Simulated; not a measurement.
**Molecular dynamics of C3H7AlClF**

The input (input.yaml):

```yaml
crystal:
  periodic: [false, false, false]
  atoms:
    - { symbol: C, position_ang: [0.746491, -1.809296, -0.004794] }
    - { symbol: C, position_ang: [0.681684, -0.321416, 0.403953] }
    - { symbol: C, position_ang: [-0.194259, 0.54893, -0.511777] }
    - { symbol: Cl, position_ang: [-2.025671, -0.036294, -0.384206] }
    - { symbol: Al, position_ang: [-1.000687, 2.205799, 0.007073] }
    - { symbol: F, position_ang: [-1.046746, 2.510732, 1.603332] }
    - { symbol: H, position_ang: [1.392779, -2.369325, 0.68285] }
    - { symbol: H, position_ang: [1.146402, -1.913374, -1.021559] }
    - { symbol: H, position_ang: [-0.257294, -2.251918, 0.019518] }
    - { symbol: H, position_ang: [0.336167, -0.236248, 1.446108] }
    - { symbol: H, position_ang: [1.696798, 0.111361, 0.365123] }
    - { symbol: H, position_ang: [0.050563, 0.36634, -1.572196] }
    - { symbol: H, position_ang: [-1.505727, 3.160111, -1.018724] }
basis:
  gaussian: { orbitals: STO-3G }
hamiltonian:
  xc: pbe0
  dispersion: d4
md:
  timestep: 4.0
  n_steps: 40
  ensemble: nve
  temperature: 400.0
  initial_velocities: maxwell_boltzmann
  seed: 452689
```

Run as:

```bash
$ dft run input.yaml --threads 1 --pin off --max-ram 2048MiB --backend cpu --events-out ev --progress --plain --runs-dir out
```

It starts from a relaxed structure.

Output, in part (warnings, step lines):

```
md step     0: t =     0.00 fs  T =   400.0 K  F+E_penalty+E_count = -24757.81381645 eV  E_kin = 0.568744 eV  conserved = -24757.24507246 eV  (22 SCF iters)
md step     6: t =    24.00 fs  T = 68346310.3 K  F+E_penalty+E_count = -24701.13590420 eV  E_kin = 97178.883922 eV  conserved = 72477.74801780 eV  (897 SCF iters)
md step     7: t =    28.00 fs  T = 68346040.1 K  F+E_penalty+E_count = -24700.75401400 eV  E_kin = 97178.499776 eV  conserved = 72477.74576170 eV  (566 SCF iters)
md step     8: t =    32.00 fs  T = 68346439.1 K  F+E_penalty+E_count = -24701.23766279 eV  E_kin = 97179.067131 eV  conserved = 72477.82946835 eV  (417 SCF iters)
md step     9: t =    36.00 fs  T = 68348724.5 K  F+E_penalty+E_count = -24704.12089577 eV  E_kin = 97182.316677 eV  conserved = 72478.19578164 eV  (457 SCF iters)
md step    10: t =    40.00 fs  T = 68482997.3 K  F+E_penalty+E_count = -24692.65983814 eV  E_kin = 97373.233778 eV  conserved = 72680.57393961 eV  (380 SCF iters)
md step    11: t =    44.00 fs  T = 68944262.9 K  F+E_penalty+E_count = -24701.74311657 eV  E_kin = 98029.088847 eV  conserved = 73327.34572996 eV  (538 SCF iters)
md step    12: t =    48.00 fs  T = 68939128.8 K  F+E_penalty+E_count = -24693.09260458 eV  E_kin = 98021.788812 eV  conserved = 73328.69620764 eV  (723 SCF iters)
[... lines left out ...]
md step    24: t =    96.00 fs  T = 68936507.7 K  F+E_penalty+E_count = -24690.72716363 eV  E_kin = 98018.062009 eV  conserved = 73327.33484546 eV  (3078 SCF iters)
md step    25: t =   100.00 fs  T = 68936808.3 K  F+E_penalty+E_count = -24691.17562337 eV  E_kin = 98018.489475 eV  conserved = 73327.31385157 eV  (1817 SCF iters)
md step    26: t =   104.00 fs  T = 68936990.5 K  F+E_penalty+E_count = -24691.47436496 eV  E_kin = 98018.748563 eV  conserved = 73327.27419813 eV  (1892 SCF iters)
md step    27: t =   108.00 fs  T = 68936736.0 K  F+E_penalty+E_count = -24691.10428192 eV  E_kin = 98018.386692 eV  conserved = 73327.28241043 eV  (1650 SCF iters)
Error: SIGTERM received: run cancelled behind 1863 evaluations of the mean field
```

The steps, from the saved trajectory:

```csv
time (fs),T (K),potential energy less start (eV),conserved less start (meV/atom)
0.0,400,0.000,0.00
4.0,371,0.686,49.57
8.0,2488,5.854,678.71
12.0,35106,27.975,5947.87
16.0,144439,39.049,18757.88
20.0,17054248,190.050,1879864.17
24.0,68346310,56.678,7479614.85
28.0,68346040,57.060,7479614.68
32.0,68346439,56.576,7479621.12
36.0,68348725,53.693,7479649.30
40.0,68482997,65.154,7495216.85
44.0,68944263,56.071,7544968.52
48.0,68939129,64.721,7545072.41
52.0,68936382,67.312,7544971.26
56.0,68936242,67.487,7544969.36
60.0,68936519,67.035,7544964.97
64.0,68936797,66.646,7544965.43
68.0,68936960,66.404,7544964.67
72.0,68936871,66.538,7544965.27
76.0,68936583,66.962,7544966.35
80.0,68936258,67.445,7544968.02
84.0,68936110,67.665,7544968.77
88.0,68936188,67.543,7544967.79
92.0,68936346,67.295,7544966.06
96.0,68936508,67.087,7544967.69
100.0,68936808,66.638,7544966.07
104.0,68936991,66.339,7544963.02
108.0,68936736,66.710,7544963.65
```

The calculation hadn't finished when its time ran out. The conserved energy changed by up to 7.5e+06 meV per atom, so the integration failed: the time step of 4 fs is too long for the fastest motions that this run met, and the later frames carry no physical meaning.

Parted: C1–C2 1.54 → 25.17 Å, C1–H7 1.10 → 74.53 Å, C1–H8 1.10 → 20.57 Å, C1–H9 1.10 → 284.86 Å, C2–C3 1.54 → 298.12 Å, C2–H10 1.10 → 136.33 Å. It ends as AlClFH + C + C + C + H + H + H + H + H + H. Pairs count as bonded within 1.25 times the sum of covalent radii (0.12 Å more for H–H).

Last frame:

```xyz
13
Properties=species:S:1:pos:R:3
C 2.472 10.894 -20.280
C -0.023 -5.200 -1.094
C -1.676 -129.900 269.685
Cl -2.318 0.164 -0.385
Al -1.028 1.593 -0.061
F -0.823 2.260 1.487
H 31.491 -42.687 22.632
H 9.357 -3.729 -32.999
H -48.920 -179.621 185.166
H -50.041 2.252 125.506
H 97.011 53.095 2.145
H -23.683 1641.099 -3258.456
H -0.061 1.696 -1.184
```

The run took 14 min on 1 thread of Intel(R) Xeon(R) 6975P-C (Granite Rapids), on a shared host, peak memory 0.17 GiB.
